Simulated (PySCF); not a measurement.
Someone meant to run BHANDHLYP/6-31G in PySCF on CHBFNO (SMILES O=C=NBF), singlet, geometry from GFN2-xTB.

Input for PySCF:
```python
from pyscf import gto, scf, dft

mol = gto.M(
    atom='''
B    -0.220279   -1.058189    0.904804
F     0.984026   -1.098213    1.436016
H    -1.040322   -1.804465    1.270486
N    -0.487020   -0.114224   -0.092190
C    -0.286048    0.782207   -0.852795
O    -0.198636    1.635706   -1.619570
''',
    basis='6-31g',
    charge=0,
    spin=0,
    verbose=3,
)

mf = dft.RKS(mol)
mf.xc = '0.5*HF + 0.5*B88 + LYP'
mf.kernel()
```

The log (banner, timings and long lists left out):

```
Traceback (most recent call last):
  File "input.py", line 20, in <module>
  File "<string>", line 2, in kernel
  File "site-packages/pyscf/scf/hf.py", line 2089, in scf
  File "site-packages/pyscf/dft/rks.py", line 556, in dump_flags
  File "site-packages/pyscf/dft/rks.py", line 371, in dump_flags
  File "site-packages/pyscf/dft/rks.py", line 403, in do_nlc
  File "site-packages/pyscf/dft/libxc.py", line 364, in is_nlc
  File "site-packages/pyscf/dft/libxc.py", line 1435, in _get_xc
  File "site-packages/pyscf/dft/libxc.py", line 1426, in _get_system_xc
  File "site-packages/pyscf/dft/libxc.py", line 1279, in __init__
  File "site-packages/pyscf/dft/libxc.py", line 686, in parse_xc
  File "site-packages/pyscf/dft/libxc.py", line 637, in parse_token
KeyError: "LibXCFunctional: name 'LYP' not found."
```

Problem. Diagnose this run.

Solution. The text has no comma between exchange and correlation. The run stops with an error: `KeyError: "LibXCFunctional: name 'LYP' not found."`. Mend: '0.5*HF + 0.5*B88, LYP'.
```diff
 mf = dft.RKS(mol)
-mf.xc = '0.5*HF + 0.5*B88 + LYP'
+mf.xc = 'bhandhlyp'
 mf.kernel()
```
The mended run converges to -293.21922 Eh.
